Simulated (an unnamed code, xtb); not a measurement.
One start relaxed at several levels (xtb for GFN2-xTB, else the unnamed code in def2-TZVP; correlated levels with the program's default frozen cores; the unnamed code runs restricted): [H3O2]+ (intended: SMILES O[OH2+]), torsions set: H3-O1-O2-H4 = 60 deg.

```xyz
5

O      0.5800     0.7821     0.0282
O     -0.0468    -0.3885     0.5245
H      0.2612     0.9358    -0.8876
H      0.2337    -1.1196    -0.1017
H     -1.0281    -0.2099     0.4367
```
Charge +1, spin multiplicity 1.

Bonds are judged by distance (1.2 times the sum of covalent radii, 1.32 for bridging hydrogen, 1.5 where pieces are held stiffly; atoms across a flat four-ring of two O, N, S or halogen bridges, and doubly bridged s-block atoms, are not joined).

```
level     first stationary point  lowering from it (kcal/mol)  final structure  point group  O–O bonds (Å)   O–H bonds (Å)  lowest mode (cm⁻¹)  rough cost (core-s, shared machine)
--------  ----------------------  ---------------------------  ---------------  -----------  -------------  --------------  ------------------  -----------------------------------
GFN2-xTB                 minimum                          0.0       same bonds           Cs          1.404  0.982 to 0.995                 261                                    -
HF                       minimum                          0.0       same bonds           Cs          1.387  0.959 to 0.962                 459                                   20
r2SCAN0                  minimum                          0.0       same bonds           Cs          1.410  0.975 to 0.978                 437                                   60
MP2                      minimum                          0.0       same bonds           Cs          1.425  0.983 to 0.988                 415                                   60
CCSD(T)                  minimum                          0.0       same bonds           Cs          1.446  0.984 to 0.986                 392                                  500
```

GFN2-xTB: Another start of this set ends 8.01 kcal/mol lower at this level (same bonds; that end against this one: another conformation, H–O–O–H torsions 122° against 65°; Cs).
HF: Another start of this set ends 5.45 kcal/mol lower at this level (same bonds; that end against this one: another conformation, H–O–O–H torsions 119° against 69°; Cs).
r2SCAN0: Another start of this set ends 6.11 kcal/mol lower at this level (same bonds; that end against this one: another conformation, H–O–O–H torsions 121° against 66°; Cs).
MP2: Another start of this set ends 6.69 kcal/mol lower at this level (same bonds; that end against this one: another conformation, H–O–O–H torsions 122° against 64°; Cs).
CCSD(T): Another start of this set ends 6.66 kcal/mol lower at this level (same bonds; that end against this one: another conformation, H–O–O–H torsions 122° against 63°; Cs).
